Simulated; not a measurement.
## Molecular dynamics of CH$_{3}$ClLiNSi

Input file:

```yaml
crystal:
  periodic: [false, false, false]
  atoms:
    - { symbol: Li, position_ang: [2.298599, -2.092106, 1.589956] }
    - { symbol: "N", position_ang: [1.477339, -0.965184, 0.800861] }
    - { symbol: Si, position_ang: [0.625521, 0.15787, 0.021778] }
    - { symbol: C, position_ang: [-1.198091, 0.238724, -0.34958] }
    - { symbol: Cl, position_ang: [1.507095, 1.890984, -0.784983] }
    - { symbol: H, position_ang: [-1.645307, 1.130123, 0.11387] }
    - { symbol: H, position_ang: [-1.366571, 0.2971, -1.434727] }
    - { symbol: H, position_ang: [-1.698584, -0.657511, 0.042825] }
basis:
  gaussian: { orbitals: STO-3G }
hamiltonian:
  xc: lda
md:
  timestep: 0.25
  n_steps: 150
  ensemble: nvt_nose_hoover
  temperature: 1000.0
  initial_velocities: maxwell_boltzmann
  seed: 853648
  nose_hoover: { tau: 300.0, chain_length: 3 }
```

Run as:

```bash
$ dft run input.yaml --threads 1 --pin off --max-ram 2048MiB --backend cpu --events-out ev --progress --plain --runs-dir out
```

It starts from a relaxed structure.

Output, in part (one step line in 6, the closing report, with atoms numbered from 0):

```
md step     0: t =     0.00 fs  T =  1000.0 K  F+E_penalty+E_count = -22819.00285164 eV  E_kin = 0.775560 eV  conserved = -22818.22729165 eV  (25 SCF iters)
md step     6: t =     1.50 fs  T =   850.6 K  F+E_penalty+E_count = -22818.88626487 eV  E_kin = 0.659672 eV  conserved = -22818.22659314 eV  (28 SCF iters)
md step    12: t =     3.00 fs  T =   780.9 K  F+E_penalty+E_count = -22818.83227289 eV  E_kin = 0.605607 eV  conserved = -22818.22667067 eV  (22 SCF iters)
md step    18: t =     4.50 fs  T =   774.8 K  F+E_penalty+E_count = -22818.82800738 eV  E_kin = 0.600917 eV  conserved = -22818.22710684 eV  (30 SCF iters)
md step    24: t =     6.00 fs  T =   580.2 K  F+E_penalty+E_count = -22818.67652923 eV  E_kin = 0.450008 eV  conserved = -22818.22655409 eV  (22 SCF iters)
md step    30: t =     7.50 fs  T =   491.1 K  F+E_penalty+E_count = -22818.60725442 eV  E_kin = 0.380898 eV  conserved = -22818.22640928 eV  (21 SCF iters)
md step    36: t =     9.00 fs  T =   602.1 K  F+E_penalty+E_count = -22818.69375642 eV  E_kin = 0.466951 eV  conserved = -22818.22689016 eV  (21 SCF iters)
md step    42: t =    10.50 fs  T =   623.3 K  F+E_penalty+E_count = -22818.71030279 eV  E_kin = 0.483420 eV  conserved = -22818.22701489 eV  (29 SCF iters)
md step    48: t =    12.00 fs  T =   539.8 K  F+E_penalty+E_count = -22818.64477183 eV  E_kin = 0.418651 eV  conserved = -22818.22630306 eV  (22 SCF iters)
md step    54: t =    13.50 fs  T =   664.9 K  F+E_penalty+E_count = -22818.74247702 eV  E_kin = 0.515639 eV  conserved = -22818.22708432 eV  (30 SCF iters)
md step    60: t =    15.00 fs  T =   645.7 K  F+E_penalty+E_count = -22818.72733674 eV  E_kin = 0.500769 eV  conserved = -22818.22689489 eV  (21 SCF iters)
md step    66: t =    16.50 fs  T =   533.5 K  F+E_penalty+E_count = -22818.63986351 eV  E_kin = 0.413799 eV  conserved = -22818.22646948 eV  (22 SCF iters)
md step    72: t =    18.00 fs  T =   594.7 K  F+E_penalty+E_count = -22818.68738126 eV  E_kin = 0.461215 eV  conserved = -22818.22665516 eV  (21 SCF iters)
md step    78: t =    19.50 fs  T =   710.0 K  F+E_penalty+E_count = -22818.77718884 eV  E_kin = 0.550613 eV  conserved = -22818.22717473 eV  (29 SCF iters)
md step    84: t =    21.00 fs  T =   604.0 K  F+E_penalty+E_count = -22818.69445434 eV  E_kin = 0.468468 eV  conserved = -22818.22670680 eV  (30 SCF iters)
md step    90: t =    22.50 fs  T =   546.1 K  F+E_penalty+E_count = -22818.64931146 eV  E_kin = 0.423548 eV  conserved = -22818.22659154 eV  (22 SCF iters)
md step    96: t =    24.00 fs  T =   586.7 K  F+E_penalty+E_count = -22818.68117936 eV  E_kin = 0.454994 eV  conserved = -22818.22713537 eV  (29 SCF iters)
md step   102: t =    25.50 fs  T =   427.8 K  F+E_penalty+E_count = -22818.55735381 eV  E_kin = 0.331768 eV  conserved = -22818.22665430 eV  (22 SCF iters)
md step   108: t =    27.00 fs  T =   305.7 K  F+E_penalty+E_count = -22818.46241033 eV  E_kin = 0.237103 eV  conserved = -22818.22646431 eV  (26 SCF iters)
md step   114: t =    28.50 fs  T =   354.7 K  F+E_penalty+E_count = -22818.50060712 eV  E_kin = 0.275095 eV  conserved = -22818.22675837 eV  (22 SCF iters)
md step   120: t =    30.00 fs  T =   390.3 K  F+E_penalty+E_count = -22818.52835677 eV  E_kin = 0.302712 eV  conserved = -22818.22700649 eV  (29 SCF iters)
md step   126: t =    31.50 fs  T =   319.7 K  F+E_penalty+E_count = -22818.47289235 eV  E_kin = 0.247944 eV  conserved = -22818.22642522 eV  (22 SCF iters)
md step   132: t =    33.00 fs  T =   417.2 K  F+E_penalty+E_count = -22818.54886293 eV  E_kin = 0.323571 eV  conserved = -22818.22689422 eV  (22 SCF iters)
md step   138: t =    34.50 fs  T =   468.3 K  F+E_penalty+E_count = -22818.58840461 eV  E_kin = 0.363226 eV  conserved = -22818.22695371 eV  (29 SCF iters)
md step   144: t =    36.00 fs  T =   391.1 K  F+E_penalty+E_count = -22818.52802246 eV  E_kin = 0.303349 eV  conserved = -22818.22661918 eV  (21 SCF iters)
md step   150: t =    37.50 fs  T =   380.5 K  F+E_penalty+E_count = -22818.51964894 eV  E_kin = 0.295087 eV  conserved = -22818.22666599 eV  (26 SCF iters)
Total energy: -22818.51968545 eV, -838.5651314921 hartree
Atom 0 at     2.314963    -2.132658     1.721345 Å, force     0.048795    -0.068636     0.034302 eV/Å
Atom 1 at     1.511923    -1.041947     0.864888 Å, force     0.368005    -0.471913     0.316296 eV/Å
Atom 2 at     0.684289     0.042780     0.048385 Å, force     0.127157     2.080093    -1.006952 eV/Å
Atom 3 at    -1.051907     0.477132    -0.407174 Å, force    -0.915322     0.523328    -0.581003 eV/Å
Atom 4 at     1.376828     1.910694    -0.832910 Å, force     0.872035    -0.619378     0.440095 eV/Å
Atom 5 at    -1.587951     0.784662     0.517213 Å, force    -0.051031    -0.224163    -0.408305 eV/Å
Atom 6 at    -0.957562     1.413778    -1.092197 Å, force    -0.416211    -2.119144     1.092512 eV/Å
Atom 7 at    -1.556171    -0.410165    -0.866892 Å, force    -0.033428     0.899812     0.113054 eV/Å
Dipole moment:    -0.231831    -0.665540     0.358788 e Å
```

All steps were run. The conserved energy stayed within 0.12 meV per atom of its start (net change 0.078 meV per atom), so the integration is sound. The mean temperature of the second half is 54 % below the set value. A run of 0.037 ps of so small a system gives no equilibrium averages. Limits of this set-up: minimal basis.

The same pairs are bonded in the first frame and the last. Pairs count as bonded within 1.25 times the sum of covalent radii (0.12 Å more for H–H).

Last frame:

```xyz
8
Properties=species:S:1:pos:R:3
Li 2.315 -2.133 1.721
N 1.512 -1.042 0.865
Si 0.684 0.043 0.048
C -1.052 0.477 -0.407
Cl 1.377 1.911 -0.833
H -1.588 0.785 0.517
H -0.958 1.414 -1.092
H -1.556 -0.410 -0.867
```

Time of the run: 3.4 min on 1 CPU thread of a shared host.
